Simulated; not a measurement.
Species: Tc V. Configuration: [Ar] 3d10 4s2 4p4 4d5 (not the ground configuration). Method: non-relativistic Kohn-Sham, PBE, spin-unpolarised, spherical densities, point nucleus; relativity is left out, which matters for an element this heavy; computed with a radial shooting solver on a logarithmic mesh with Libxc functionals.

X-ray form factor f0, the Fourier transform of the density (f0(0) = 39):

| sin(theta)/lambda (1/angstrom) | f0 (electrons) |
|---|---|
| 0.05 | 38.572 |
| 0.1 | 37.361 |
| 0.15 | 35.554 |
| 0.2 | 33.399 |
| 0.25 | 31.132 |
| 0.3 | 28.932 |
| 0.4 | 25.119 |
| 0.5 | 22.194 |
| 0.6 | 19.935 |
| 0.8 | 16.374 |
| 1 | 13.323 |
| 1.25 | 10.196 |
| 1.5 | 8.024 |
| 2 | 5.839 |

Time and hardware: the run behind this needed 0.09 s of wall time on one thread (processor not recorded).
